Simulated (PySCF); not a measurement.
Screening by computed properties: pick the candidate that meets the target.

Each SMILES stands for a single optimised conformer of the isolated species, non-relativistic unless stated. Electronic properties by PySCF.

Dipoles, sizes and rotational constants follow the conformer. The torsions of the flexible species, by atom-mapped SMILES:
- `[CH:1]#[C:2]/[C:3]([SiH3:4])=[CH:5]/[S:6][SiH2:7][Cl:8]`: C3–C5–S6–Si7 180°, C5–S6–Si7–Cl8 179°
- `[CH3:1][CH:2]([CH3:3])[O:4][C:5](=[O:6])[SiH2:7][F:8]`: C1–C2–O4–C5 -154°, C2–O4–C5–O6 1°, O4–C5–Si7–F8 46°
- `[N:1]#[C:2][CH2:3][Si@H:4]([F:5])[SiH2:6][NH2:7]`: C2–C3–Si4–F5 -178°, C3–Si4–Si6–N7 178°, H–N7–Si6–Si4 170°, H–N7–Si6–Si4 -50°
- `[CH3:1][C:2]#[C:3][Si@@:4]([F:5])([SiH3:6])[CH2:7][Cl:8]`: C3–Si4–C7–Cl8 -84°
- `[CH2:1]=[C:2]([CH3:3])[O:4][SiH:5]([Cl:6])[Cl:7]`: C1–C2–O4–Si5 4°, C2–O4–Si5–Cl6 178°
- `[CH2:1]=[CH:2][Si:3]([Cl:4])([Cl:5])[O:6][CH3:7]`: C1–C2–Si3–Cl4 -98°, C2–Si3–O6–C7 71°

(1) Wanted: static isotropic polarisability below 83 au (CAM-B3LYP/def2-SVPD) and electronic spatial extent ⟨r²⟩ about the centre of nuclear charge below 1500 bohr² (CAM-B3LYP/def2-SVPD), at GFN2-xTB geometries. Which candidate meets both?
A. `C=C(C)O[SiH](Cl)Cl`
B. `C([Si@@H]([SiH2]N)F)C#N`
C. `CC#C[Si@@](F)([SiH3])CCl`
D. `C#C/C([SiH3])=C/S[SiH2]Cl`
E. `O(C(C)C)C([SiH2]F)=O`

(2) Wanted: smallest rotational constant below 0.5 GHz (GFN2-xTB) and HOMO–LUMO gap below 8 eV (CAM-B3LYP/def2-SVPD), at GFN2-xTB geometries. Which candidate meets both?
A. `C=C(C)O[SiH](Cl)Cl`
B. `C(=C)[Si](Cl)(OC)Cl`
C. `C#C/C([SiH3])=C/S[SiH2]Cl`
D. `F[SiH2]C(=O)OC(C)C`

(3) Wanted: lowest singlet excitation between 4.9 eV and 5.7 eV (TDDFT CAM-B3LYP/def2-SVPD) and lowest triplet excitation (Tamm–Dancoff) above 4.7 eV (TDA CAM-B3LYP/def2-SVPD), at GFN2-xTB geometries. Which candidate meets both?
A. `C([Si@@H]([SiH2]N)F)C#N`
B. `CC#C[Si@@](F)([SiH3])CCl`
C. `O(C(C)C)C([SiH2]F)=O`
D. `C#C/C([SiH3])=C/S[SiH2]Cl`
E. `C=C(C)O[SiH](Cl)Cl`

(4) Wanted: HOMO energy below -9.6 eV (CAM-B3LYP/def2-SVPD) and dipole moment above 1.5 D (CAM-B3LYP/def2-SVPD), at GFN2-xTB geometries. Which candidate meets both?
A. `C#C/C([SiH3])=C/S[SiH2]Cl`
B. `C=C[Si](Cl)(Cl)OC`
C. `C(C)(C)OC(=O)[SiH2]F`
D. `CC#C[Si@@](F)([SiH3])CCl`
E. `N#CC[Si@H](F)[SiH2]N`

Results:

(1) E. Computed values:
```csv
species,static isotropic polarisability,electronic spatial extent ⟨r²⟩ about the centre of nuclear charge
O(C(C)C)C([SiH2]F)=O,80.3 au,1451 bohr²
C([Si@@H]([SiH2]N)F)C#N,86.4 au,1392 bohr²
C=C(C)O[SiH](Cl)Cl,88.7 au,1528 bohr²
CC#C[Si@@](F)([SiH3])CCl,115.3 au,2109 bohr²
C#C/C([SiH3])=C/S[SiH2]Cl,141.9 au,2958 bohr²
```

(2) C. Computed values:
```
                  species  smallest rotational constant  HOMO–LUMO gap
C#C/C([SiH3])=C/S[SiH2]Cl                     0.342 GHz        7.40 eV
       C=C(C)O[SiH](Cl)Cl                     0.732 GHz        9.58 eV
       F[SiH2]C(=O)OC(C)C                     0.840 GHz        9.35 eV
      C(=C)[Si](Cl)(OC)Cl                     1.086 GHz        9.98 eV
```

(3) B. Computed values:
| species | lowest singlet excitation | lowest triplet excitation (Tamm–Dancoff) |
| --- | --- | --- |
| C#C/C([SiH3])=C/S[SiH2]Cl | 4.79 eV | 2.99 eV |
| O(C(C)C)C([SiH2]F)=O | 4.93 eV | 4.28 eV |
| CC#C[Si@@](F)([SiH3])CCl | 5.62 eV | 4.91 eV |
| C([Si@@H]([SiH2]N)F)C#N | 5.77 eV | 5.36 eV |
| C=C(C)O[SiH](Cl)Cl | 6.75 eV | 4.43 eV |

(4) B. Computed values:
```
                  species  HOMO energy  dipole moment
        C=C[Si](Cl)(Cl)OC     -9.77 eV         2.68 D
     C(C)(C)OC(=O)[SiH2]F     -9.34 eV         1.63 D
     N#CC[Si@H](F)[SiH2]N     -9.23 eV         3.68 D
 CC#C[Si@@](F)([SiH3])CCl     -9.09 eV         2.05 D
C#C/C([SiH3])=C/S[SiH2]Cl     -7.72 eV         1.45 D
```

Cost: 6 timed runs behind this (TDDFT CAM-B3LYP/def2-SVPD; inputs of 13 to 17 atoms) needed 81 s to 3.3 min of wall time each (median 86 s), on one thread of Arm Neoverse N1 or Intel Xeon at 2.5 GHz (where recorded). Some hosts were shared with other jobs, which can slow a run.
